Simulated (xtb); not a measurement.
Intended: CH$_{4}$AlO (SMILES [CH3][Al][OH]), doublet, at a GFN2-xTB geometry (such geometries of metal compounds can be far from the true shape) (the spin is typed, not shown lowest), atoms displaced at random by about 0.06 Å a coordinate, as the starting structure. Wanted: the molecule's equilibrium energy and harmonic frequencies from GFN2-xTB, run with xtb.

xtb was given this input:
```
$ xtb mol.xyz --gfn 2 --chrg 0 --uhf 1 --hess --json

# file mol.xyz
7

Al     0.48226650    -0.03728588     0.03276647
C     -0.40036734     1.30626397    -1.14004104
H     -1.16505918     2.06956929    -0.60293501
H     -0.73642778     0.93834657    -1.92996021
H      0.46835460     2.04465276    -1.55558661
O     -0.15298336    -1.25714344     0.91491586
H     -0.66975500    -1.94262599     1.50101099
```

Output, abridged:

```
   ID    Z sym.   atoms
    1   13 Al     1
    2    6 C      2
    3    1 H      3-5, 7
    4    8 O      6

           -------------------------------------------------
          |                Calculation Setup                |
           -------------------------------------------------

           -------------------------------------------------
          |                 G F N 2 - x T B                 |
           -------------------------------------------------

          ...................................................
          :                      SETUP                      :
          :.................................................:
          :  # basis functions                  22          :
          :  # atomic orbitals                  21          :
          :  # shells                           11          :
          :  # electrons                        17          :
          :  max. iterations                   250          :
          :  Hamiltonian                  GFN2-xTB          :
          :  restarted?                      false          :
          :  GBSA solvation                  false          :
          :  PC potential                    false          :
          :  electronic temp.          300.0000000     K    :
          :  accuracy                    1.0000000          :
          :  -> integral cutoff          0.2500000E+02      :
          :  -> integral neglect         0.1000000E-07      :
          :  -> SCF convergence          0.1000000E-05 Eh   :
          :  -> wf. convergence          0.1000000E-03 e    :
          :  Broyden damping             0.4000000          :
          :  net charge                          0          :
          :  unpaired electrons                  1          :
          ...................................................

 iter      E             dE          RMSdq      gap      omega  full diag
   1     -9.3635179 -0.936352E+01  0.105E+01    2.15       0.0  T
   2     -9.3713961 -0.787827E-02  0.494E+00    2.67       1.0  T
   3     -9.3680604  0.333570E-02  0.297E+00    2.91       1.0  T
   4     -9.3768483 -0.878787E-02  0.826E-01    3.16       1.0  T
   5     -9.3771232 -0.274940E-03  0.537E-01    3.13       1.0  T
   6     -9.3772430 -0.119747E-03  0.146E-01    3.10       1.0  T
   7     -9.3772474 -0.443453E-05  0.689E-02    3.10       1.0  T
   8     -9.3772498 -0.240144E-05  0.175E-02    3.10       2.2  T
[...]
         :: total energy              -9.273076073815 Eh    ::
[...]
       1    146.11    -0.81165 ( 98.65%)    -0.73841 (  1.35%)    -0.81066
   ------------------------------------------------------------------------

   temp. (K)  partition function   enthalpy   heat capacity  entropy
                                   cal/mol     cal/K/mol   cal/K/mol   J/K/mol
 298.15  VIB   2.55                  825.239      6.405      4.624
         ROT  0.270E+05              888.752      2.981     23.260
         INT  0.689E+05             1713.991      9.386     27.884
         TR   0.439E+27             1481.254      4.968     38.129
         TOT                        3195.2450    14.3538    66.0133   276.1997

       T/K    H(0)-H(T)+PV         H(T)/Eh          T*S/Eh         G(T)/Eh
   ------------------------------------------------------------------------
    298.15    0.509195E-02    0.485505E-01    0.313651E-01    0.171854E-01
   ------------------------------------------------------------------------

         :::::::::::::::::::::::::::::::::::::::::::::::::::::
         ::                  THERMODYNAMIC                  ::
         :::::::::::::::::::::::::::::::::::::::::::::::::::::
         :: total free energy          -9.255890637972 Eh   ::
         ::.................................................::
         :: total energy               -9.273076073887 Eh   ::
         :: zero point energy           0.043458547704 Eh   ::
         :: G(RRHO) w/o ZPVE           -0.026273111788 Eh   ::
         :: G(RRHO) contrib.            0.017185435915 Eh   ::
         :::::::::::::::::::::::::::::::::::::::::::::::::::::
imag cut-off (cm-1) :    5.00
 found            2  significant imaginary frequencies
 writing imag mode distorted coords to xtbhess.xyz
 for further optimization.

           -------------------------------------------------
          | TOTAL ENERGY               -9.273076073887 Eh   |
          | TOTAL ENTHALPY             -9.224525579232 Eh   |
          | TOTAL FREE ENERGY          -9.255890637972 Eh   |
          | GRADIENT NORM               0.266548865782 Eh/α |
          | HOMO-LUMO GAP               3.097734135520 eV   |
           -------------------------------------------------
########################################################################
[WARNING] Runtime exception occurred
-1- hessian_numhess: Hessian on incompletely optimized geometry!
########################################################################

normal termination of xtb
```

Task: Why isn't this the intended calculation, and what should change?

Result: --hess was run on a geometry that wasn't optimised. The run ends without an error, but with the wrong result: -9.27308 Eh against -9.31147 Eh for the correct input (24.09 kcal/mol). Signs: gap 3.10 eV in place of 3.03 eV; gradient norm 0.267 Eh/bohr in place of 0.001 Eh/bohr. Mend: use --ohess.
```diff
-$ xtb mol.xyz --gfn 2 --chrg 0 --uhf 1 --hess --json
+$ xtb mol.xyz --gfn 2 --chrg 0 --uhf 1 --ohess --json
```
